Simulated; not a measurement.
Species: Si29H35(OH)1 nanodot, groups spread as far apart as possible (charge 0, multiplicity 1).

Computed with PBE-D3(BJ)/def2-SVP. No frequencies were computed at this level.

Input:
```yaml
crystal:
  periodic: [false, false, false]
  atoms:
    - { symbol: Si, position_ang: [0.069146, 0.062325, -0.026027] }
    - { symbol: Si, position_ang: [-1.312665, -1.32356, 1.389685] }
    - { symbol: Si, position_ang: [-1.338051, 1.450765, -1.425799] }
    - { symbol: Si, position_ang: [1.448339, -1.351761, -1.425806] }
    - { symbol: Si, position_ang: [1.46925, 1.458778, 1.364825] }
    - { symbol: Si, position_ang: [-2.621277, -2.664054, -0.095612] }
    - { symbol: Si, position_ang: [-2.677597, -0.004293, -2.747991] }
    - { symbol: Si, position_ang: [-2.659929, 0.125836, 2.715438] }
    - { symbol: Si, position_ang: [-2.665317, 2.79092, 0.024925] }
    - { symbol: Si, position_ang: [-0.003069, -2.698116, -2.744068] }
    - { symbol: Si, position_ang: [0.125763, -2.655295, 2.739455] }
    - { symbol: Si, position_ang: [0.11044, 2.783946, -2.760595] }
    - { symbol: Si, position_ang: [0.021366, 2.792772, 2.701487] }
    - { symbol: Si, position_ang: [2.778585, -2.680491, 0.031695] }
    - { symbol: Si, position_ang: [2.7865, 0.095773, -2.757986] }
    - { symbol: Si, position_ang: [2.809691, 0.015408, 2.697594] }
    - { symbol: Si, position_ang: [2.798358, 2.789962, -0.08853] }
    - { symbol: Si, position_ang: [-4.038716, -1.422172, -1.490657] }
    - { symbol: Si, position_ang: [-4.024166, 1.547636, 1.459677] }
    - { symbol: Si, position_ang: [-1.417697, -4.084756, -1.506908] }
    - { symbol: Si, position_ang: [-1.418079, -1.430579, -4.101005] }
    - { symbol: Si, position_ang: [-1.402506, 1.548252, 4.071989] }
    - { symbol: Si, position_ang: [-1.408625, 4.147927, 1.44932] }
    - { symbol: Si, position_ang: [1.525708, -4.028125, 1.470219] }
    - { symbol: Si, position_ang: [1.565814, -1.396397, 4.078519] }
    - { symbol: Si, position_ang: [1.535332, 1.525314, -4.114868] }
    - { symbol: Si, position_ang: [1.538095, 4.144857, -1.510957] }
    - { symbol: Si, position_ang: [4.149768, -1.425863, 1.44366] }
    - { symbol: Si, position_ang: [4.148675, 1.524778, -1.51057] }
    - { symbol: H, position_ang: [-3.529738, 0.864643, -3.586359] }
    - { symbol: H, position_ang: [-3.515477, -0.752692, 3.549692] }
    - { symbol: H, position_ang: [-3.517391, 3.635522, -0.838129] }
    - { symbol: H, position_ang: [0.87925, -3.519623, -3.598418] }
    - { symbol: H, position_ang: [-0.7494, -3.485923, 3.595219] }
    - { symbol: H, position_ang: [-0.762093, 3.628585, -3.603281] }
    - { symbol: H, position_ang: [0.888134, 3.638458, 3.548662] }
    - { symbol: H, position_ang: [3.619554, -3.532787, -0.835005] }
    - { symbol: H, position_ang: [3.63273, -0.771312, -3.604169] }
    - { symbol: H, position_ang: [3.660636, 0.892019, 3.529324] }
    - { symbol: H, position_ang: [3.64278, 3.635217, 0.781489] }
    - { symbol: H, position_ang: [-4.793803, -2.316084, -2.390798] }
    - { symbol: H, position_ang: [-5.135805, -0.741252, -0.788444] }
    - { symbol: H, position_ang: [-5.130189, 0.856548, 0.790056] }
    - { symbol: H, position_ang: [-4.746422, 2.45323, 2.371476] }
    - { symbol: H, position_ang: [-2.320986, -4.786168, -2.440396] }
    - { symbol: H, position_ang: [-0.711955, -5.201418, -0.871491] }
    - { symbol: H, position_ang: [-2.327698, -2.32743, -4.835822] }
    - { symbol: H, position_ang: [-0.732033, -0.735136, -5.193093] }
    - { symbol: H, position_ang: [-2.310266, 2.452972, 4.799924] }
    - { symbol: H, position_ang: [-0.722552, 0.850784, 5.165773] }
    - { symbol: H, position_ang: [-2.315353, 4.869339, 2.360726] }
    - { symbol: H, position_ang: [-0.72439, 5.246613, 0.764684] }
    - { symbol: H, position_ang: [0.822918, -5.117448, 0.789377] }
    - { symbol: H, position_ang: [2.437751, -4.759562, 2.368878] }
    - { symbol: H, position_ang: [0.888676, -0.701763, 5.176043] }
    - { symbol: H, position_ang: [2.475649, -2.301976, 4.802376] }
    - { symbol: H, position_ang: [0.847007, 0.844397, -5.213032] }
    - { symbol: H, position_ang: [2.444965, 2.434813, -4.834711] }
    - { symbol: H, position_ang: [0.850834, 5.237425, -0.818763] }
    - { symbol: H, position_ang: [2.441376, 4.874221, -2.41837] }
    - { symbol: H, position_ang: [4.871923, -2.329329, 2.357281] }
    - { symbol: H, position_ang: [5.247566, -0.747533, 0.751373] }
    - { symbol: H, position_ang: [5.241687, 0.84135, -0.815763] }
    - { symbol: H, position_ang: [4.876636, 2.42864, -2.418832] }
    - { symbol: O, position_ang: [-3.468833, -3.728881, 0.829676] }
    - { symbol: H, position_ang: [-4.150229, -3.467949, 1.441139] }
basis:
  gaussian: { orbitals: def2-svp }
hamiltonian:
  xc: pbe
  dispersion: d3bj
relax:
  max_steps: 150
  f_tol: 0.02
scf:
  lower_state_search: "off"
```

Output:

```
[...]
7915 factors; their error is unknown
mean field evaluation 1: about -230889.3634 eV, gradient 6.7e1 eV
mean field evaluation 2: about -230760.5576 eV, gradient 2.0e2 eV
mean field evaluation 4: about -230897.8385 eV, gradient 3.1e1 eV
mean field evaluation 8: about -230901.6577 eV, gradient 8.0e-1 eV
mean field evaluation 16: about -230900.7579 eV, gradient 4.3e-2 eV
mean field -230900.75787510 eV, -8485.4463417549 hartree, gradient 8.3e-6 eV, S^2 0.000000; 0 other end points of the search recorded, 0 dependent functions left out
reference -230900.75797382 eV, -8485.4463453828 hartree; 225, 225 occupied and 491, 491 virtual orbitals, 7915 factors
relax step   1: F+E_penalty+E_count = -230905.97758653 eV  Δ(F+E_penalty+E_count) = +0.000e0 eV  max|allowed force component| = 1.531e0 eV/Å  Δτ_max = 0.0000 Å  (25 SCF iters, accepted)
these checks for a lower state are left out or cut short: stability, starts, cluster_reference, orbital_swaps, neighbouring_geometries, increment
7915 factors; their error is unknown
mean field evaluation 32: about -230901.5292 eV, gradient 8.0e-1 eV
mean field -230901.53433189 eV, -8485.4748760156 hartree, gradient 9.2e-6 eV, S^2 0.000000; 0 other end points of the search recorded, 0 dependent functions left out
reference -230901.53443081 eV, -8485.4748796509 hartree; 225, 225 occupied and 491, 491 virtual orbitals, 7915 factors
relax step   2: F+E_penalty+E_count = -230906.81942802 eV  Δ(F+E_penalty+E_count) = -8.418e-1 eV  max|allowed force component| = 8.659e-1 eV/Å  Δτ_max = 0.1924 Å  (21 SCF iters, accepted)
these checks for a lower state are left out or cut short: stability, starts, cluster_reference, orbital_swaps, neighbouring_geometries, increment
7915 factors; their error is unknown
mean field -230901.72903699 eV, -8485.4820312963 hartree, gradient 2.7e-6 eV, S^2 0.000000; 0 other end points of the search recorded, 0 dependent functions left out
reference -230901.72913622 eV, -8485.4820349426 hartree; 225, 225 occupied and 491, 491 virtual orbitals, 7915 factors
relax step   3: F+E_penalty+E_count = -230906.98937704 eV  Δ(F+E_penalty+E_count) = -1.699e-1 eV  max|allowed force component| = 4.322e-1 eV/Å  Δτ_max = 0.1346 Å  (21 SCF iters, accepted)
these checks for a lower state are left out or cut short: stability, starts, cluster_reference, orbital_swaps, neighbouring_geometries, increment
7915 factors; their error is unknown
mean field -230901.74647550 eV, -8485.4826721495 hartree, gradient 3.1e-6 eV, S^2 0.000000; 0 other end points of the search recorded, 0 dependent functions left out
reference -230901.74657456 eV, -8485.4826757900 hartree; 225, 225 occupied and 491, 491 virtual orbitals, 7915 factors
relax step   4: F+E_penalty+E_count = -230907.01304082 eV  Δ(F+E_penalty+E_count) = -2.366e-2 eV  max|allowed force component| = 3.686e-1 eV/Å  Δτ_max = 0.1011 Å  (21 SCF iters, accepted)
these checks for a lower state are left out or cut short: stability, starts, cluster_reference, orbital_swaps, neighbouring_geometries, increment
7915 factors; their error is unknown
mean field -230901.74322082 eV, -8485.4825525422 hartree, gradient 2.4e-6 eV, S^2 0.000000; 0 other end points of the search recorded, 0 dependent functions left out
reference -230901.74331963 eV, -8485.4825561734 hartree; 225, 225 occupied and 491, 491 virtual orbitals, 7915 factors
relax step   5: F+E_penalty+E_count = -230907.01668496 eV  Δ(F+E_penalty+E_count) = -3.644e-3 eV  max|allowed force component| = 2.784e-1 eV/Å  Δτ_max = 0.1884 Å  (21 SCF iters, accepted)
these checks for a lower state are left out or cut short: stability, starts, cluster_reference, orbital_swaps, neighbouring_geometries, increment
7915 factors; their error is unknown
mean field evaluation 64: about -230901.7519 eV, gradient 2.6e-6 eV
mean field -230901.75192603 eV, -8485.4828724529 hartree, gradient 2.6e-6 eV, S^2 0.000000; 0 other end points of the search recorded, 0 dependent functions left out
reference -230901.75202483 eV, -8485.4828760837 hartree; 225, 225 occupied and 491, 491 virtual orbitals, 7915 factors
relax step   6: F+E_penalty+E_count = -230907.02838802 eV  Δ(F+E_penalty+E_count) = -1.170e-2 eV  max|allowed force component| = 5.452e-2 eV/Å  Δτ_max = 0.0733 Å  (21 SCF iters, accepted)
these checks for a lower state are left out or cut short: stability, starts, cluster_reference, orbital_swaps, neighbouring_geometries, increment
7915 factors; their error is unknown
mean field -230901.75208250 eV, -8485.4828782031 hartree, gradient 2.6e-6 eV, S^2 0.000000; 0 other end points of the search recorded, 0 dependent functions left out
reference -230901.75218128 eV, -8485.4828818332 hartree; 225, 225 occupied and 491, 491 virtual orbitals, 7915 factors
relax step   7: F+E_penalty+E_count = -230907.02905333 eV  Δ(F+E_penalty+E_count) = -6.653e-4 eV  max|allowed force component| = 1.123e-2 eV/Å  Δτ_max = 0.0472 Å  (21 SCF iters, accepted)
these checks for a lower state are left out or cut short: stability, starts, cluster_reference, orbital_swaps, neighbouring_geometries, increment
7915 factors; their error is unknown
mean field -230901.75142849 eV, -8485.4828541685 hartree, gradient 2.4e-6 eV, S^2 0.000000; 0 other end points of the search recorded, 0 dependent functions left out
reference -230901.75152723 eV, -8485.4828577973 hartree; 225, 225 occupied and 491, 491 virtual orbitals, 7915 factors
relax step   8: F+E_penalty+E_count = -230907.02919035 eV  Δ(F+E_penalty+E_count) = -1.370e-4 eV  max|allowed force component| = 2.253e-2 eV/Å  Δτ_max = 0.0271 Å  (22 SCF iters, accepted)
these checks for a lower state are left out or cut short: stability, starts, cluster_reference, orbital_swaps, neighbouring_geometries, increment
7915 factors; their error is unknown
mean field -230901.75165157 eV, -8485.4828623666 hartree, gradient 1.2e-6 eV, S^2 0.000000; 0 other end points of the search recorded, 0 dependent functions left out
reference -230901.75175031 eV, -8485.4828659953 hartree; 225, 225 occupied and 491, 491 virtual orbitals, 7915 factors
relax step   9: F+E_penalty+E_count = -230907.02925091 eV  Δ(F+E_penalty+E_count) = -6.056e-5 eV  max|allowed force component| = 2.271e-2 eV/Å  Δτ_max = 0.0182 Å  (16 SCF iters, accepted)
these checks for a lower state are left out or cut short: stability, starts, cluster_reference, orbital_swaps, neighbouring_geometries, increment
7915 factors; their error is unknown
mean field -230901.75166607 eV, -8485.4828628994 hartree, gradient 2.2e-6 eV, S^2 0.000000; 0 other end points of the search recorded, 0 dependent functions left out
reference -230901.75176480 eV, -8485.4828665278 hartree; 225, 225 occupied and 491, 491 virtual orbitals, 7915 factors
relax step  10: F+E_penalty+E_count = -230907.02933115 eV  Δ(F+E_penalty+E_count) = -8.025e-5 eV  max|allowed force component| = 9.484e-3 eV/Å  Δτ_max = 0.0067 Å  (14 SCF iters, accepted)
Total energy: -230907.02942989 eV, -8485.6768171424 hartree
Atom 0 at     0.072896     0.066471    -0.036623 Å, force    -0.000239    -0.000315    -0.000130 eV/Å
Atom 1 at    -1.280019    -1.300860     1.311533 Å, force     0.001154     0.001731     0.000059 eV/Å
Atom 2 at    -1.293728     1.418324    -1.390751 Å, force    -0.000149    -0.000811     0.000528 eV/Å
Atom 3 at     1.421594    -1.304826    -1.388371 Å, force    -0.000285     0.000099     0.000051 eV/Å
Atom 4 at     1.427170     1.418763     1.329559 Å, force    -0.000103    -0.000436     0.000247 eV/Å
Atom 5 at    -2.646024    -2.705567    -0.010937 Å, force     0.001253    -0.002827     0.001813 eV/Å
Atom 6 at    -2.668184     0.048501    -2.730577 Å, force    -0.000846    -0.000137     0.000835 eV/Å
Atom 7 at    -2.658079     0.052684     2.665367 Å, force     0.000644     0.000050    -0.002243 eV/Å
Atom 8 at    -2.646454     2.788338    -0.028191 Å, force     0.000671     0.000269     0.000171 eV/Å
Atom 9 at     0.047128    -2.661432    -2.742748 Å, force     0.001032     0.000792    -0.000814 eV/Å
Atom 10 at     0.063721    -2.650315     2.701848 Å, force    -0.001184    -0.000408    -0.000297 eV/Å
Atom 11 at     0.065842     2.771766    -2.762446 Å, force    -0.000296    -0.000415    -0.000521 eV/Å
Atom 12 at     0.057379     2.763129     2.701714 Å, force     0.000254    -0.001198     0.000262 eV/Å
Atom 13 at     2.772664    -2.673919    -0.022489 Å, force    -0.000445    -0.000269    -0.000117 eV/Å
Atom 14 at     2.788083     0.054467    -2.747795 Å, force     0.000243    -0.000242     0.000216 eV/Å
Atom 15 at     2.794042     0.053665     2.683438 Å, force     0.000004    -0.000084    -0.000158 eV/Å
Atom 16 at     2.779093     2.787084    -0.035623 Å, force    -0.000349     0.000302     0.000280 eV/Å
Atom 17 at    -4.009886    -1.433784    -1.470560 Å, force    -0.000690    -0.000281     0.000277 eV/Å
Atom 18 at    -4.015996     1.535857     1.429006 Å, force    -0.000194     0.000387     0.000594 eV/Å
Atom 19 at    -1.402078    -4.048710    -1.493641 Å, force    -0.001056     0.002485     0.000787 eV/Å
Atom 20 at    -1.419440    -1.408946    -4.101308 Å, force    -0.000138    -0.000040     0.000129 eV/Å
Atom 21 at    -1.418880     1.506218     4.049986 Å, force    -0.000334    -0.000109     0.000156 eV/Å
Atom 22 at    -1.398557     4.137304     1.452562 Å, force    -0.000239    -0.000342     0.000273 eV/Å
Atom 23 at     1.521791    -4.024355     1.455746 Å, force    -0.000065    -0.000130     0.000005 eV/Å
Atom 24 at     1.542876    -1.404666     4.053987 Å, force    -0.000274    -0.000201     0.000799 eV/Å
Atom 25 at     1.538924     1.517932    -4.114527 Å, force     0.000845    -0.000242    -0.000112 eV/Å
Atom 26 at     1.525489     4.138978    -1.509250 Å, force     0.000432    -0.000141     0.000230 eV/Å
Atom 27 at     4.145516    -1.421322     1.431567 Å, force     0.000168    -0.000291    -0.000313 eV/Å
Atom 28 at     4.141226     1.530332    -1.497227 Å, force    -0.000021     0.000046    -0.000336 eV/Å
Atom 29 at    -3.549055     0.928929    -3.587577 Å, force     0.000199     0.000406    -0.000058 eV/Å
Atom 30 at    -3.532138    -0.844925     3.516705 Å, force    -0.000764    -0.000175    -0.000312 eV/Å
Atom 31 at    -3.507712     3.659589    -0.913715 Å, force    -0.000279     0.000172     0.000029 eV/Å
Atom 32 at     0.928477    -3.527718    -3.613450 Å, force     0.000064    -0.000381     0.000174 eV/Å
Atom 33 at    -0.833269    -3.502806     3.569294 Å, force     0.000526     0.000324     0.000701 eV/Å
Atom 34 at    -0.819813     3.633873    -3.632709 Å, force     0.000020     0.000249    -0.000223 eV/Å
Atom 35 at     0.938899     3.620953     3.580582 Å, force    -0.000112     0.000025     0.000389 eV/Å
Atom 36 at     3.630908    -3.545903    -0.910418 Å, force     0.000222     0.000093    -0.000114 eV/Å
Atom 37 at     3.659664    -0.829550    -3.610243 Å, force     0.000430     0.000107    -0.000057 eV/Å
Atom 38 at     3.664991     0.941598     3.542737 Å, force     0.000435     0.000186    -0.000033 eV/Å
Atom 39 at     3.645331     3.658411     0.845099 Å, force    -0.000149     0.000279    -0.000076 eV/Å
Atom 40 at    -4.651074    -2.389341    -2.450356 Å, force    -0.000001     0.000425    -0.001055 eV/Å
Atom 41 at    -5.119482    -0.718932    -0.746603 Å, force    -0.000654     0.000795    -0.000051 eV/Å
Atom 42 at    -5.136209     0.835257     0.710457 Å, force    -0.000587     0.000746    -0.000761 eV/Å
Atom 43 at    -4.631674     2.501858     2.414246 Å, force    -0.000087     0.000224    -0.000255 eV/Å
Atom 44 at    -2.371653    -4.668823    -2.471949 Å, force     0.000099    -0.000401     0.000831 eV/Å
Atom 45 at    -0.666496    -5.158579    -0.795637 Å, force    -0.000755     0.000312     0.000367 eV/Å
Atom 46 at    -2.390893    -2.380821    -4.728996 Å, force    -0.000175    -0.000057     0.000168 eV/Å
Atom 47 at    -0.702973    -0.687708    -5.209182 Å, force    -0.000285     0.000549     0.000054 eV/Å
Atom 48 at    -2.393180     2.478336     4.673105 Å, force     0.000076     0.000475    -0.000104 eV/Å
Atom 49 at    -0.713485     0.780650     5.162011 Å, force     0.000126    -0.000579    -0.000065 eV/Å
Atom 50 at    -2.376077     4.758087     2.423015 Å, force     0.000001    -0.000014     0.000201 eV/Å
Atom 51 at    -0.674668     5.251963     0.749194 Å, force     0.000598     0.000333    -0.000155 eV/Å
Atom 52 at     0.802007    -5.139141     0.748971 Å, force     0.000315     0.000195     0.000259 eV/Å
Atom 53 at     2.500638    -4.643792     2.425738 Å, force     0.000164     0.000454     0.000145 eV/Å
Atom 54 at     0.841321    -0.681830     5.170778 Å, force     0.000276     0.000523     0.000087 eV/Å
Atom 55 at     2.516785    -2.379279     4.674159 Å, force     0.000212    -0.000028    -0.000211 eV/Å
Atom 56 at     0.830450     0.802701    -5.231548 Å, force    -0.000199    -0.000298    -0.000229 eV/Å
Atom 57 at     2.513589     2.492843    -4.732907 Å, force     0.000059     0.000251    -0.000281 eV/Å
Atom 58 at     0.805224     5.252674    -0.800376 Å, force    -0.000436     0.000030    -0.000037 eV/Å
Atom 59 at     2.500555     4.762232    -2.480591 Å, force    -0.000067    -0.000328    -0.000209 eV/Å
Atom 60 at     4.768914    -2.391216     2.407963 Å, force     0.000012    -0.000160    -0.000209 eV/Å
Atom 61 at     5.258588    -0.714089     0.708900 Å, force     0.000106     0.000116    -0.000124 eV/Å
Atom 62 at     5.257215     0.823708    -0.778454 Å, force    -0.000013     0.000098     0.000320 eV/Å
Atom 63 at     4.761318     2.501187    -2.474865 Å, force    -0.000132     0.000286    -0.000027 eV/Å
Atom 64 at    -3.533734    -3.748704     0.997925 Å, force     0.005889    -0.009484    -0.008378 eV/Å
Atom 65 at    -4.070803    -3.282501     1.664847 Å, force    -0.004926     0.007008     0.006628 eV/Å
Dipole moment:    -0.070424     0.118819     0.092178 e Å
Checks for a lower state left out: stability, starts, cluster_reference, orbital_swaps, neighbouring_geometries, increment
```

Cost: roughly 30 core-minutes.
